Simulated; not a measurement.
**A rate constant, worked out**

An elementary step of SiN₂H₅SF, closed shell (SiN₂H₅SF ([NH2][Si]([NH2])([F])[SH]) → SiN₂H₄S ([NH2][Si]([NH2])[S]) + HF; Si–F, S–H broken or loosened, F–H formed or tightened). The start structure is the reactant molecule, and the electronic barrier above it is 2.093 eV by CCSD(T) at an estimated basis limit (MP2 extrapolated from triple and quadruple zeta, plus CCSD(T) − MP2 in triple zeta). Basis: def2-TZVPP and def2-QZVPP; cores frozen in the correlated methods. Extrapolation: Hartree–Fock as exp(−7.88 √X), correlation as X^−2.97. Harmonic wavenumbers at PBE0-D4/def2-TZVP, in cm⁻¹:

Start: 135, 190, 225, 258, 293, 311, 321, 384, 416, 443, 517, 729, 786, 830, 849, 928, 981, 1571, 1582, 2719, 3613, 3621, 3708, 3723.

Saddle: 336i, 109, 162, 239, 240, 268, 308, 311, 367, 420, 599, 744, 785, 828, 895, 982, 1043, 1564, 1582, 2058, 3625, 3628, 3728, 3728.

Work out the transition-state-theory rate constant at 800 K from these numbers alone (harmonic vibrations; rotation, path degeneracy and anharmonicity left out), and the Wigner tunnelling factor. Use 1 cm⁻¹ = 1.2398 × 10⁻⁴ eV and k_B = 8.617 × 10⁻⁵ eV/K.

Zero-point energies, half the sums: start 29133/2 cm⁻¹ = 1.8060 eV; saddle, real modes only, 28213/2 cm⁻¹ = 1.7490 eV.
Barrier with zero-point energy: 2.093 + 1.7490 − 1.8060 = 2.0360 eV.
k_BT = 0.06894 eV, so the barrier is 29.53 k_BT.
Vibrational partition functions from the zero-point level, ln q = −Σ ln(1 − exp(−hν/k_BT)): start 11.491, saddle 11.212.
k = (k_BT/h) exp(ln q‡ − ln q) exp(−E0/k_BT), with log₁₀(k_BT/h in s⁻¹) = 13.22: log₁₀ k = 13.22 + (-0.279 − 29.53)/2.3026 = 0.27, so k ≈ 2 × 10^(0) s⁻¹.
Wigner factor: 1 + (hν‡/k_BT)²/24 = 1 + (0.60)²/24 = 1.02. A change of 1 kcal/mol (0.043 eV) in the barrier would change k by a factor of 1.9 at this temperature.

T1 diagnostic: at most 0.012.

Labels in which every atom is bracketed show which atoms are joined, not bond orders.

For scale, one of the runs: CCSD(T)/def2-TZVPP, 247 basis functions, launched by `dft run in.yaml --threads 4 --pin off --events-out ev --progress --plain --max-ram 9574MiB`. The run took 2.6 min on 4 CPU threads of an Arm Neoverse V1 (shared host), with 5 GiB of host memory at its peak.
